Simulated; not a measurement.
Values are calculated unless marked as measured or tabulated.
The copper ion Cu21+, 8 electrons, occupied as [He] 2p4 3s2 (not the ground configuration).

Level of theory: non-relativistic Kohn-Sham, revPBE, spin-polarised, spherical densities, point nucleus; open shells are filled with parallel spins first (a radial shooting solver on a logarithmic mesh with Libxc functionals).

Energy parts (hartree):
total: -1227.21160
kinetic: 1226.97415
electron-nucleus: -2575.55854
Hartree: 155.14770
exchange-correlation: -33.77491

Orbitals (lengths in bohr, moments of r in powers of bohr; <r^-3> diverges for s and p1/2; r(max) is where P^2 peaks):
\begin{tabular}{lrrrrrr}
orbital & occ. & eigenvalue (hartree) & <1/r> & r(max) & <r^-3> & <r^2> \\ \hline
1s up & 1 & -366.2255 & 28.57 & 0.03484 & - & 0.003725 \\
1s down & 1 & -365.8474 & 28.60 & 0.03482 & - & 0.003716 \\
2s up & 0 & -75.77199 & 6.616 & 0.1925 & - & 0.05903 \\
2s down & 0 & -74.88498 & 6.581 & 0.1929 & - & 0.05959 \\
2p up & 3 & -72.47989 & 6.553 & 0.1519 & 779.3 & 0.04479 \\
2p down & 1 & -71.47556 & 6.532 & 0.1522 & 775.2 & 0.04527 \\
3s up & 1 & -30.30965 & 2.732 & 0.5117 & - & 0.3282 \\
3s down & 1 & -30.20782 & 2.720 & 0.5138 & - & 0.3306 \\
3p up & 0 & -29.18409 & 2.696 & 0.4852 & 197.0 & 0.3036 \\
3p down & 0 & -29.05292 & 2.681 & 0.4883 & 194.9 & 0.3069 \\
3d up & 0 & -27.78201 & 2.643 & 0.3780 & 34.43 & 0.2278 \\
3d down & 0 & -27.52251 & 2.605 & 0.3867 & 32.98 & 0.2338 \\
4f up & 0 & -14.68474 & 1.404 & 0.7106 & 4.286 & 0.7201 \\
4f down & 0 & -14.68087 & 1.402 & 0.7110 & 4.245 & 0.7215 \\
\end{tabular}

The highest occupied level is 3s down at -822.00 eV. The configuration is held as typed, so some empty levels lie below it. Virial ratio -V/T = 2.00019. Summed over all electrons, <r^2> = 0.8459 bohr^2, which gives a Langevin (diamagnetic) susceptibility term of -0.67 x 10^-6 cm^3/mol. The electron density at the nucleus is 1.551e+04 e/bohr^3. The density falls to 0.001 e/bohr^3 at r = 1.26 bohr. Spin moment in Bohr magnetons: 2.

The calculation behind this took 0.07 s of wall time on one thread of Arm Neoverse V2. The host was shared with other jobs.
